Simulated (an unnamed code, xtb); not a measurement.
One start relaxed at several levels (xtb for GFN2-xTB, else the unnamed code in def2-TZVP; the unnamed code runs restricted): CH9NSi2, drawn as C[Si@H](N)[SiH3].

```xyz
13

C     -1.1104    -0.2536     1.4143
Si     0.1426     1.2837    -1.2865
N      1.4270    -1.3274     0.2641
Si    -0.1610    -0.6156    -0.1512
H     -1.2630    -1.1955     1.9799
H     -2.0953     0.1865     1.1554
H     -0.5369     0.4635     2.0368
H      0.9026     2.2286    -0.4552
H      0.8906     1.0001    -2.5201
H     -1.1655     1.8649    -1.6227
H      1.9378    -1.4708    -0.6355
H      1.9541    -0.6010     0.7981
H     -0.9227    -1.5635    -0.9774
```
Charge 0, spin multiplicity 1.

Bonds are judged by distance (1.2 times the sum of covalent radii, 1.32 for bridging hydrogen, 1.5 where pieces are held stiffly; atoms across a flat four-ring of two O, N, S or halogen bridges, and doubly bridged s-block atoms, are not joined).

```csv
level,first stationary point,lowering from it (kcal/mol),final structure,point group,C–Si bonds (Å),N–Si bonds (Å),Si–Si bonds (Å),lowest mode (cm⁻¹),"rough cost (core-s, shared machine)"
GFN2-xTB,minimum,0.0,same bonds,C1,1.901,1.733,2.320,26,-
PBE,minimum,0.0,same bonds,C1,1.881,1.749,2.367,96,400
PBE0,minimum,0.0,same bonds,C1,[?],[?],[?],97,600
```

Q: Estimate the withheld PBE0 entries.

A: 
- PBE0, C–Si bonds (Å): 1.870
- PBE0, N–Si bonds (Å): 1.731
- PBE0, Si–Si bonds (Å): 2.358

GFN2-xTB: Another start of this set ends 32.8 kcal/mol lower at this level (CN([SiH3])[SiH3]; Cs).
PBE: Another start of this set ends 9.43 kcal/mol lower at this level (C[SiH2]N[SiH3]; C1).
PBE0: Another start of this set ends 11.3 kcal/mol lower at this level (C[SiH2]N[SiH3]; C1).
